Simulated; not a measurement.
Consider the formal exchange of groups at a Zn–S bond: `[CH3][Zn][S][SiH3]` + `CC(F)OC=N` → `[CH3][Zn][O]C=N` + `CC(F)S[SiH3]`.

Computed with an electronic-structure code on PBE0-D4/def2-TZVP structures; ΔE is electronic, products minus reactants. CCSD(T)/CBS adds triple-zeta CCSD(T) − MP2 to the extrapolated MP2 energy (def2 sets, frozen cores). DFT in def2-TZVPP. B3LYP here is the variant with VWN-RPA as its local correlation; programs differ in this. Scalar relativity is left out up to krypton. Each species was taken in one conformer, which may not be the lowest.

```csv
level,ΔE (kJ/mol),difference from CCSD(T)/CBS
PBE-D4,57.1,-6.5
r2SCAN-D4,64.1,0.5
PBE0-D4,67.9,4.3
B3LYP-D4,58.9,-4.7
ωB97X-V,66.3,2.7
ωB97M-V,67.4,3.8
B2PLYP,62.1,-1.5
PBE,59.4,-4.2
r2SCAN,64.6,1.0
PBE0,69.9,6.3
B3LYP,63.0,-0.6
HF/def2-TZVPP,84.1,20.5
MP2/def2-TZVPP,62.7,-0.9
SCS-MP2/def2-TZVPP,62.0,-1.6
CCSD/def2-TZVPP,66.7,3.1
CCSD(T)/def2-TZVPP,63.8,0.2
HF/def2-QZVPP,81.9,18.3
MP2/def2-QZVPP,61.8,-1.8
SCS-MP2/def2-QZVPP,61.3,-2.3
HF/CBS(def2),81.6,18.0
MP2/CBS(def2),62.5,-1.1
CCSD/CBS(def2),66.5,2.9
CCSD(T)/CBS,63.6,0
```

Largest T1 diagnostic among the species: 0.016.

The D4 term adds −4.0 kJ/mol with B3LYP and −2.0 kJ/mol with PBE0; it sums over pairs of atoms, weighted by their polarisabilities, and B3LYP, whose exchange is more repulsive, gets the larger term. In def2-TZVPP, CCSD(T) changes the Hartree–Fock value by −20.4 kJ/mol (the triples alone add −3.0 kJ/mol) and MP2 by −21.4 kJ/mol.

Wall-clock times of runs on species here (10 to 12 atoms): PBE-D4/def2-TZVPP single point (4 runs), 2 to 3.5 s each; B3LYP-D4/def2-TZVPP single point (4 runs), 4.2 to 9 s each; MP2/def2-QZVPP single point (2 runs), 35 to 37 s each; CCSD(T)/def2-TZVPP single point (2 runs), 4.6 to 5.1 min each. They ran on 4 threads of various Arm Neoverse and Intel Xeon processors. The hosts were shared with other jobs. The program was a development build.
